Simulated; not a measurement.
Question: The mean radii <r> (bohr) of the occupied orbitals of an atom or ion are listed with their occupations. Method: scalar-relativistic Kohn-Sham, SCAN, spin-polarised, spherical densities, finite nucleus; meta-GGA in the generalised Kohn-Sham scheme; Fermi nuclear charge, rms radius of each element as measured or else 0.836 A^(1/3) + 0.57 fm; computed with a radial shooting solver on a logarithmic mesh with Libxc functionals.

| orbital | occ. | <r> |
|---|---|---|
| 1s down | 1 | 0.01322 |
| 1s up | 1 | 0.01322 |
| 2s up | 1 | 0.05545 |
| 2s down | 1 | 0.05545 |
| 2p up | 3 | 0.05197 |
| 2p down | 3 | 0.05197 |
| 3s up | 1 | 0.1427 |
| 3s down | 1 | 0.1426 |
| 3p up | 3 | 0.1473 |
| 3p down | 3 | 0.1471 |
| 3d up | 5 | 0.1341 |
| 3d down | 5 | 0.1339 |
| 4s up | 1 | 0.3011 |
| 4s down | 1 | 0.3016 |
| 4p up | 3 | 0.3211 |
| 4p down | 3 | 0.3217 |
| 4d up | 5 | 0.3263 |
| 4d down | 5 | 0.3272 |
| 4f up | 7 | 0.3083 |
| 4f down | 2 | 0.3094 |

Name the element and its charge. Open shells, if any, are filled with parallel spins first.

Answer: Z = 94, plutonium, charge +39: Pu39+ in [Kr] 4d10 4f9. The 1s radius gives Z: for a bare nucleus <r> = (2 gamma + 1)/(2Z) with gamma = sqrt(1 - (Z/c)^2), 0.01306 bohr for Z = 94, and screening makes it slightly larger (0.01322 here). The occupations add up to 55, and the charge is Z minus that.

Cost: the calculation behind this took 0.2 s on one thread (processor not recorded).
